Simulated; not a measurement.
A geometry optimisation was started from the structure below. Al(Me)(OH) (intended: SMILES [CH3][Al][OH]), every atom displaced at random, sigma 0.10 A.

```xyz
7

Al     0.6934    -0.8241    -0.0046
C     -0.1123     0.8140    -0.8286
H     -0.9044     1.3384    -0.1072
H     -0.3563     0.9695    -1.8742
H      0.6486     1.6733    -0.8253
O      0.0386    -1.6984     1.4952
H     -0.0075    -2.2727     2.1448
```
Charge 0, spin multiplicity 2.

Method: CAM-B3LYP/def2-TZVP, unrestricted.

After 10 energy evaluations the energy has fallen by 27.6 kcal/mol and the intended bonds are there. The end point (C1): probably a shallow saddle point (26i cm⁻¹; another run reaches a lower structure with the same bonds).

Final geometry:
```xyz
7

Al     0.6799    -0.7975     0.0381
C     -0.0484     0.8614    -0.7160
H     -0.8644     1.2202    -0.0863
H     -0.4310     0.6938    -1.7246
H      0.7162     1.6371    -0.7816
O     -0.1415    -1.4085     1.3979
H      0.0893    -2.2065     1.8726
```

At the end point <S²> = 0.75. Bonds are judged by distance (1.2 times the sum of covalent radii, 1.32 for bridging hydrogen, 1.5 where pieces are held stiffly; atoms across a flat four-ring of two O, N, S or halogen bridges, and doubly bridged s-block atoms, are not joined).
